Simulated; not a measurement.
Results of a calculation; reference values are marked as such.
Isoelectronic series with 49 electrons, each ion in its NIST ground configuration. Code: a radial shooting solver on a logarithmic mesh with Libxc functionals. Model: Dirac Kohn-Sham, BLYP, spin-unpolarised, spherical densities, finite nucleus; open shells fill j = l - 1/2 first; Fermi nuclear charge, rms radius of each element as measured or else 0.836 A^(1/3) + 0.57 fm. Total energies (hartree) and mean radii <r> (bohr):

ion        configuration  E (hartree)   4d5/2   4d3/2   4p3/2   4p1/2
In     [Kr] 4d10 5s2 5p1  -5883.69457   1.192   1.175  0.9315  0.9009
Sb2+   [Kr] 4d10 5s2 5p1  -6483.09208   1.032   1.019  0.8613  0.8320
I4+    [Kr] 4d10 5s2 5p1  -7115.84676  0.9175  0.9067  0.7994  0.7714
Cs6+   [Kr] 4d10 5s2 5p1   -7782.2149  0.8303  0.8206  0.7453  0.7182
La8+   [Kr] 4d10 5s2 5p1   -8482.5419  0.7605  0.7516  0.6977  0.6714
Pr10+  [Kr] 4d10 5s2 5p1   -9217.2353  0.7029  0.6944  0.6557  0.6299
Pm12+  [Kr] 4d10 4f1 5s2   -9987.2827  0.6599  0.6516  0.6218  0.5959
Eu14+  [Kr] 4d10 4f2 5s1  -10792.7556  0.6224  0.6141  0.5913  0.5653
Tb16+      [Kr] 4d10 4f3  -11635.1955  0.5893  0.5811  0.5638  0.5376
Ho18+      [Kr] 4d10 4f3  -12514.4167  0.5560  0.5479  0.5363  0.5102
Tm20+      [Kr] 4d10 4f3  -13431.0077  0.5263  0.5184  0.5113  0.4851
Lu22+      [Kr] 4d10 4f3  -14385.5370  0.4998  0.4919  0.4884  0.4622
Ta24+      [Kr] 4d10 4f3  -15378.8995  0.4759  0.4680  0.4674  0.4411
Re26+      [Kr] 4d10 4f3  -16411.7802  0.4542  0.4464  0.4481  0.4217
Ir28+      [Kr] 4d10 4f3  -17485.0481  0.4345  0.4267  0.4302  0.4036
Au30+      [Kr] 4d10 4f3  -18599.6436  0.4164  0.4086  0.4137  0.3869
Tl32+      [Kr] 4d10 4f3  -19756.5676  0.3998  0.3920  0.3984  0.3713
Bi34+      [Kr] 4d10 4f3  -20956.9053  0.3845  0.3766  0.3841  0.3567
At36+      [Kr] 4d10 4f3  -22201.9108  0.3703  0.3624  0.3708  0.3430
Fr38+      [Kr] 4d10 4f3  -23492.4544  0.3572  0.3492  0.3583  0.3301
Ac40+      [Kr] 4d10 4f3  -24830.7737  0.3449  0.3369  0.3466  0.3180

Timing: 21 timed runs behind this took 0.15 to 0.17 s of wall time each (median 0.16 s), on one thread (processor not recorded).
